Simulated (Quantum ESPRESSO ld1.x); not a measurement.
Valence configurations of Es+ (all share [Rn]). All-electron calculation, Dirac Kohn-Sham, relativistic LDA (MacDonald-Vosko exchange, VWN5 correlation), spin-unpolarised, spherical densities, point nucleus; open shells are shared between the two j in proportion to 2j + 1. Program: ld1.x of Quantum ESPRESSO 7.5. Energies are relative to 5f11 7s1; eigenvalues in eV.

valence       E (eV)  e(5f5/2)  e(5f7/2)  e(6d3/2)  e(6d5/2)  e(7p1/2)
5f11 7s1       0.000   -12.505   -10.711         -         -         -
5f12           0.014    -7.597    -5.909         -         -         -
5f10.5 7s1.5   1.366   -15.281   -13.434         -         -         -
5f11 6d1       3.118   -11.549    -9.760    -6.447    -5.878         -
5f10 7s2       3.793   -18.217   -16.317         -         -         -
5f11 7p1       4.409   -14.145   -12.348         -         -    -7.055
5f10 6d1 7s1   6.280   -16.884   -14.989    -8.447    -7.681         -
5f10 7s1 7p1   8.843   -19.830   -17.926         -         -    -7.963
5f9 6d2 7s1   15.700   -21.373   -19.378    -9.728    -8.810         -
5f9 7s1 7p2   23.744   -27.556   -25.544         -         -    -9.525

NIST lists [Rn] 5f11 7s1 as the ground configuration; this level of theory agrees among the configurations tried. The energies are those of spherical spin-averaged densities, not of single terms.

Run times: 10 timed runs behind this needed 1.7 to 2.6 s of wall time each (median 2.2 s), on one thread (processor not recorded).
